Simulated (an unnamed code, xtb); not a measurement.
**Relative energy of two structures of C2H3MgNaO**

Structure X is `C=C[O][Mg][Na]`, a singlet and structure Y is a singlet given by its coordinates. Both are isolated molecules in the gas phase, relaxed with BLYP-D3(BJ)/def2-SVP; the shapes shown needn't be the lowest conformers.

X (Å):

```tsv
atom	x (Å)	y (Å)	z (Å)
C	-1.0717	1.3827	0.7735
C	-0.3457	0.4332	1.4149
Mg	0.9506	-2.0112	-0.1383
Na	2.1252	-4.2502	-1.6391
O	0.2412	-0.6320	0.8640
H	-1.2402	1.3421	-0.3138
H	-1.5071	2.2169	1.3412
H	-0.2041	0.5193	2.5158
```

Y (Å):

```tsv
atom	x (Å)	y (Å)	z (Å)
C	-0.2806	-1.0680	0.9088
C	0.9675	-1.5398	1.2220
Mg	-1.7396	0.6937	-1.3780
Na	1.1596	0.7908	-0.3960
O	-0.6476	-0.5870	-0.2794
H	1.7219	-1.7314	0.4381
H	-1.0490	-1.0365	1.7129
H	1.1916	-1.8910	2.2386
```

Close contacts (Å): C1–C2 1.37, C1–Na4 2.69, C1–O5 1.33, C2–Na4 2.84, Mg3–Na4 3.06, Mg3–O5 2.01, Na4–O5 2.28, C1–H7 1.11, C2–H6 1.10, C2–H8 1.10.

**Question.** Estimate which is lower in electronic energy at CCSD(T)/def2-SVP + ΔMP2/def2-TZVPP, and by roughly how much.

**Answer.** The CCSD(T)/def2-SVP + ΔMP2/def2-TZVPP calculation puts structure Y lower, by 2.9 kcal/mol.

Level by level:

```json
{"level": "BLYP-D3(BJ)/def2-SVP", "geometry": "BLYP-D3(BJ)/def2-SVP", "E(Y) − E(X) (kcal/mol)": "−3.1", "departure from the last row (kcal/mol)": "−0.1", "job, with rough time for the two": "optimisation, 1.8 min"}
{"level": "HF/def2-SVP", "geometry": "BLYP-D3(BJ)/def2-SVP", "E(Y) − E(X) (kcal/mol)": "+1.2", "departure from the last row (kcal/mol)": "+4.1", "job, with rough time for the two": "part of the CCSD(T) run"}
{"level": "MP2/def2-SVP", "geometry": "BLYP-D3(BJ)/def2-SVP", "E(Y) − E(X) (kcal/mol)": "−2.8", "departure from the last row (kcal/mol)": "+0.1", "job, with rough time for the two": "part of the CCSD(T) run"}
{"level": "CCSD(T)/def2-SVP", "geometry": "BLYP-D3(BJ)/def2-SVP", "E(Y) − E(X) (kcal/mol)": "−3.3", "departure from the last row (kcal/mol)": "−0.4", "job, with rough time for the two": "single point"}
{"level": "CCSD(T)/def2-SVP + ΔMP2/def2-TZVPP", "geometry": "BLYP-D3(BJ)/def2-SVP", "E(Y) − E(X) (kcal/mol)": "−2.9", "departure from the last row (kcal/mol)": "", "job, with rough time for the two": "single point, 89 s"}
```

HF/def2-SVP puts the two in the other order. The largest departure from CCSD(T)/def2-SVP + ΔMP2/def2-TZVPP is that of HF/def2-SVP, 4.1 kcal/mol. Levels run at GFN2-xTB geometries aren't shown. The last row adds to CCSD(T) the change of the MP2 difference between the two basis sets, here +0.4 kcal/mol.

With harmonic frequencies from BLYP-D3(BJ)/def2-SVP (ideal gas, rigid rotor, one conformer each, 298.15 K, 1 atm): on the last row, ΔE + ΔZPE = −3.0 kcal/mol. A mode under 50 cm⁻¹ makes harmonic enthalpies and free energies unreliable, so none is given.

The correlated steps freeze 5 core orbitals; the last core shell of Mg and Na is correlated, in a basis made for valence electrons. Programs: unnamed code; the last row on 1 thread of Intel(R) Xeon(R) Processor @ 2.50GHz (Skylake/Cascade Lake) on a shared host.

Timing: 14 timed runs behind this (inputs of 8 atoms), on one thread of Intel Xeon at 2.5 GHz (Skylake/Cascade Lake). The machines were shared, and the unnamed code was a development build.
